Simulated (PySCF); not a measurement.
PySCF was given this input:
```python
from pyscf import gto, scf, dft

mol = gto.M(
    atom='''
C     0.04677316    0.70471225   -0.20454313
C     1.51515190    0.66822849   -0.06284299
Cl   -0.86044375   -0.68577280    0.14716918
H    -0.45045613    1.44149208   -0.80844228
H     1.90236896    1.68339302    0.00115825
H     1.80467594    0.11434297    0.82910532
H     1.99940461    0.18126514   -0.91938050
''',
    basis='cc-pv(t+d)z',
    spin=1,
    verbose=4,
)

mf = dft.UKS(mol)
mf.xc = 'b3lyp'
mf = mf.density_fit(auxbasis='def2-universal-jkfit')
mf.kernel()
```

Q: What does this run give for the number of basis functions, total energy, Mulliken (on the basis functions themselves) charges in atom order, dipole moment?

A: 
```yaml
number_of_basis_functions: 155
total_energy: -538.8325 Eh
Mulliken (on the basis functions themselves) charges in atom order: C1 -0.12, C2 -0.26, Cl3 -0.08, H4 0.14, H5 0.11, H6 0.11, H7 0.11
dipole_moment: 1.44 D
```

These values belong to the state on which the SCF converged, which isn't shown to be the lowest.
